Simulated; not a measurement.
Removal energies from the darmstadtium ion Ds36+, [Xe] 4f14 5d(3/2: 4, 5/2: 2), by Delta-SCF beside the eigenvalue of the level emptied. All-electron calculation, Dirac Kohn-Sham, BLYP, spin-unpolarised, spherical densities, finite nucleus; Fermi nuclear charge, rms radius of each element as measured or else 0.836 A^(1/3) + 0.57 fm. Program: a radial shooting solver on a logarithmic mesh with Libxc functionals. Sub-shells are occupied by j as written (lower j first in brackets).

[
 {"removed from": "5d5/2", "final configuration": "[Xe] 4f14 5d(3/2: 4, 5/2: 1)", "Delta-SCF (eV)": "1250.4", "-eigenvalue (eV)": "1229.7"},
 {"removed from": "5d3/2", "final configuration": "[Xe] 4f14 5d(3/2: 3, 5/2: 2)", "Delta-SCF (eV)": "1286.9", "-eigenvalue (eV)": "1265.6"},
 {"removed from": "5p3/2", "final configuration": "[Kr] 4d10 4f14 5s2 5p(1/2: 2, 3/2: 3) 5d(3/2: 4, 5/2: 2)", "Delta-SCF (eV)": "1445.8", "-eigenvalue (eV)": "1424.0"},
 {"removed from": "5p1/2", "final configuration": "[Kr] 4d10 4f14 5s2 5p(1/2: 1, 3/2: 4) 5d(3/2: 4, 5/2: 2)", "Delta-SCF (eV)": "1666.8", "-eigenvalue (eV)": "1642.2"}
]

Time and hardware: 5 timed runs behind this needed 0.36 to 0.42 s of wall time each (median 0.4 s), on one thread (processor not recorded).
